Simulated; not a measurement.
Species: GeBrCl, charge 0, singlet. GeBrCl (SMILES [Cl][Ge][Br]).
B3LYP-D3(BJ)/def2-TZVP minimum from the program:
```
Ge
Cl 1 2.2039
Br 1 2.3684 2 100.94
```

Total energies in def2-SVP, 18 correlated electrons, 33 frozen orbitals. UHF or UKS for unpaired electrons; spin-orbit terms are left out. Correlated methods leave the cores frozen (noble-gas shells, and filled d and f shells in the p block). No relativity. Spin-orbit terms, left out, reach several kcal/mol for Br and I, and more for heavier atoms.

```
method    program  energy (Eh)  minus CCSDT(Q) (mEh)
--------  -------  -----------  --------------------
HF        unnamed  -5106.64596                366.29
MP2       unnamed  -5106.96892                 43.33
CCSD      unnamed  -5107.00002                 12.24
CCSD(T)   unnamed  -5107.01036                  1.90
CCSDT(Q)  unnamed  -5107.01225                  0.00
```

Rough core times of the program's runs on a shared machine: CCSD(T) under 20 s, CCSDT(Q) 70 s.
